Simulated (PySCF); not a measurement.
Finite-field polarisability of Si⁺ (silicon, charge +1)

[Ne] 3s2 3p1, 2P determinant. Computed with PySCF 2.14 in aug-cc-pCVTZ-DK (8s7p5d3f, 75 functions), with scalar relativity by spin-free X2C-1e. Frozen: [Ne]. Energy changes in a uniform field (μhartree):

```json
{"axis": "x", "F (au)": "0.0032", "HF": "-97.661", "MP2": "-94.881", "CCSD": "-93.558", "CCSD(T)": "-93.476"}
{"axis": "x", "F (au)": "0.0064", "HF": "-390.713", "MP2": "-379.603", "CCSD": "-374.305", "CCSD(T)": "-373.977"}
{"axis": "y", "F (au)": "0.0031", "HF": "-98.657", "MP2": "-96.252", "CCSD": "-94.265", "CCSD(T)": "-94.222"}
{"axis": "y", "F (au)": "0.0062", "HF": "-394.913", "MP2": "-385.297", "CCSD": "-377.342", "CCSD(T)": "-377.168"}
```

By symmetry the remaining axis equals x.

Derive α along x at CCSD(T) from the two fields.

With ΔE = −αF²/2 − γF⁴/24, α = −(16 ΔE(F) − ΔE(2F))/(6F²) = 18.26 bohr³.

And the mean polarisability at each level?

The components xx, yy, zz at CCSD(T) are 18.26, 19.60, 18.26, the third axis being equal by symmetry to one of the two computed. Means: HF 19.56, MP2 19.03, CCSD 18.72, CCSD(T) 18.71 bohr³.
